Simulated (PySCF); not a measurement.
C₂H₇MgNS, SMILES C[N](C)[Mg][SH]. Heavy atoms are numbered as in [Mg:1]([N:2]([CH3:3])[CH3:4])[SH:11]. Hydrogens are named by the atom that carries them.

The structure is a stationary point at TPSSh-D3(BJ)/def2-SVP. The structure was generated by enumeration; whether it is a known compound was not checked. One conformer was computed; it need not be the lowest.

Calculation: PBE/def2-TZVP (PySCF).

ESP charges are fitted to the potential on shells at 1.4 to 2.0 van der Waals radii. Atomic charges (e), one atom of each kind:

```tsv
atom	IAO	Löwdin	Mulliken	meta-Löwdin	ESP fit
Mg1	1.49	0.21	0.64	1.31	0.70
N2	-0.84	-0.16	-0.44	-0.72	-0.17
C3 (CH3)	-0.31	-0.37	-0.24	-0.24	-0.56
H on C3	0.11	0.11	0.11	0.09	0.15
S11 (SH)	-0.81	-0.05	-0.49	-0.76	-0.49
H on S11	0.10	0.07	0.15	0.10	0.13
```
